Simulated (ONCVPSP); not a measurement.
Varying the ONCV potential for neptunium (Np)

Base potential:

ONCVPSP 4.0.1 input, shortened (lines: element, Z, core and valence counts, functional; n l f; lmax; l rc ep ncon nbas qcut; lloc lpopt rc5 dvloc0; l nproj debl; icmod fcfact rcfact), BLYP, scalar-relativistic:

```
  Np 93.00   13    5  -106131      upf
    1    0    2.00
    2    0    2.00
    2    1    6.00
    3    0    2.00
    3    1    6.00
    3    2   10.00
    4    0    2.00
    4    1    6.00
    4    2   10.00
    4    3   14.00
    5    0    2.00
    5    1    6.00
    5    2   10.00
    5    3    4.00
    6    0    2.00
    6    1    6.00
    6    2    1.00
    7    0    2.00
    3
    0    2.50    0.00    5    8    3.80
    1    2.00    0.00    4    8    3.60
    2    2.90    0.00    3    6    3.00
    3    1.10    0.00    4    7    9.40
    4    5    0.80    1.00
    0    2    1.80
    1    2    0.70
    2    1    2.10
    3    2    3.50
    3    3.25    1.35
```

In the p channel the program set the typed energies aside and used -0.873, 0.250 Ha.

Cutoffs, loose and tight: the cutoffs (Ha) at which the residual kinetic energy of the hardest occupied pseudo-wave falls to 1 and 0.1 mHa per electron. They do not see the model core or the augmentation charge, which bear on the density cutoff. Test errors are all-electron minus pseudo excitation energies from the reference, over the configurations 5f4 6s2 6p6 6d1 7s1; 5f4 6s2 6p6 6d1 7s0; 5f4 6s2 6p6 6d0 7s0; 5f4 6s2 6p6 6d1 7s0 7p1. A dash means not determined; rows that change the core or the reference have their own tests. The largest error is taken over the tests solved by every variant that gives reliable tests at all: 5f4 6s2 6p6 6d1 7s0; 5f4 6s2 6p6 6d1 7s0 7p1; 5f4 6s2 6p6 6d1 7s1.

A true bound ghost makes a file unfit for plane-wave use even where its test errors are small: the radial tests pick states by their node count and pass the ghost by.

| change | outcome | cutoff, loose | cutoff, tight | bound ghosts | GHOST(+) flags above zero | largest test error (meV) |
| --- | --- | --- | --- | --- | --- | --- |
| base | generated, projector energies reset by the program | 141 Ha | 168 Ha | s, p, d | s, f | -14 |
| d: rc 2.12 | generated, projector energies reset by the program | 141 Ha | 168 Ha | s, p, d | s, f | -13 |
| d: rc 2.54 | generated, projector energies reset by the program | 141 Ha | 168 Ha | s, p, d | s, f | -13 |
| d: rc 2.82 | generated, projector energies reset by the program | 141 Ha | 168 Ha | s, p, d | s, f | -14 |
| d: rc 3.4 | generated, projector energies reset by the program | 141 Ha | 168 Ha | s, p, d | s, f | -18 |
| d: rc 4.22 | generated, projector energies reset by the program | 141 Ha | 168 Ha | s, p, d | s, f | -35 |

(1) What comes out with this change to the base: d: rc 3.76?

Answers

(1) outcome: generated, projector energies reset by the program; cutoff, loose: 141 Ha; cutoff, tight: 168 Ha; bound ghosts: s, p, d; GHOST(+) flags above zero: s, f; largest test error (meV): -24.

Reading the sweep of the d radius (base included, trends over the rows without a ghost): Bound ghosts are found at 2.12, 2.54, 2.82, 2.9, 3.4, 3.76, 4.22 bohr. Every judged row has one, so this setting neither creates nor removes them.

Cost: 7 timed runs behind this took 4.9 to 7.6 s of wall time each (median 5 s), on one thread (processor not recorded).
